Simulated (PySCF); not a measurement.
Magnetic shielding above rings: a mixed set.

Definitions: NICS(0) = −σiso at the ring centroid; NICS(1) = −σiso and NICS(1)zz = −σzz at ±1 Å along the ring normal z. Level: GIAO PBE0/pcSseg-1 (PySCF, non-relativistic, gas phase) on the GFN2-xTB geometries, one conformer each. Atom numbers follow the mapped SMILES.

Question: Order these rings by mean NICS(1)zz, lowest (most negative) first (ppm).
A. ring C3–C4–C5–N6–C7–C8 in `[SiH3:1][CH2:2][c:3]1[cH:4][cH:5][n:6][cH:7][cH:8]1`
B. ring Si4–C7–C8–N9 in `[CH3:1][CH2:2][O:3][Si@:4]1([CH2:5][SiH3:6])[CH2:7][CH2:8][NH:9]1`
C. ring C2–C3–N4–S5–N6 in `[Cl:1][c:2]1[cH:3][n:4][s:5][n:6]1`
D. ring C6–C7–C8–C9 in `[CH3:1][O:2][Si@H:3]([NH:4][SiH3:5])[CH:6]1[CH2:7][CH2:8][CH2:9]1`
E. ring C2–C3–P4–C6–C7 in `[CH3:1][c:2]1[cH:3][p:4]([CH3:5])[cH:6][c:7]1[F:8]`
F. ring C3–C4–C5–C6–C7–C10 in `[CH:1]#[C:2][C:3]1=[CH:4][CH2:5][CH2:6][C@@H:7]([CH:8]=[CH2:9])[CH2:10]1`
G. ring C6–N7–N8–N9–C10 in `[CH:1]#[C:2][c:3]1[cH:4][cH:5][c:6]2[nH:7][n:8][n:9][c:10]2[c:11]1[SiH3:12]`

Answer: G (-33.5), C (-31.6), A (-27.5), E (-10.5), B (-0.4), F (1.8), D (5.1).

```csv
SMILES,ring,NICS(0),NICS(1),NICS(1)zz,HOMA,rms pucker (Å),ring atoms with four or more neighbours
C#Cc1ccc2[nH]nnc2c1[SiH3],5-membered ring with 3 N; formal bonds all aromatic,-12.7,-13.4,-33.5,0.84,0.00,0
Clc1cnsn1,5-membered ring with 2 N and S; formal bonds all aromatic,-13.8,-12.5,-31.6,–,0.00,0
[SiH3]Cc1ccncc1,6-membered ring with N; formal bonds all aromatic,-7.3,-11.0,-27.5,0.99,0.00,0
Cc1cp(C)cc1F,5-membered ring with P; bonds drawn aromatic by RDKit's count,-6.8,-6.1,-10.5,0.06,0.05,0
CCO[Si@]1(C[SiH3])CCN1,4-membered ring with N and Si; formal bonds all single,-6.2,-1.8,-0.4,–,0.06,3
C#CC1=CCC[C@@H](C=C)C1,"6-membered carbocycle; formal bonds 1 double, 5 single",-1.4,-2.3,1.8,–,0.21,4
CO[Si@H](N[SiH3])C1CCC1,4-membered carbocycle; formal bonds all single,0.9,0.1,5.1,–,0.09,4
```

NICS(0) gives another order. The isotropic NICS(1) gives another order. HOMA uses Krygowski's 1993 parameters; it is left out where a ring has a four-coordinate atom, a triple bond, no multiple bond or a kind of bond without parameters. NICS(1) and NICS(1)zz are means over the two faces.

Cost: 7 timed runs behind this (PBE0/pcSseg-1 NMR shielding; inputs of 7 to 24 atoms) needed 17 s to 2.1 min of wall time each (median 36 s), on one thread of various AMD EPYC, Arm Neoverse and Intel Xeon processors (where recorded). Some hosts were shared with other jobs, which can slow a run.
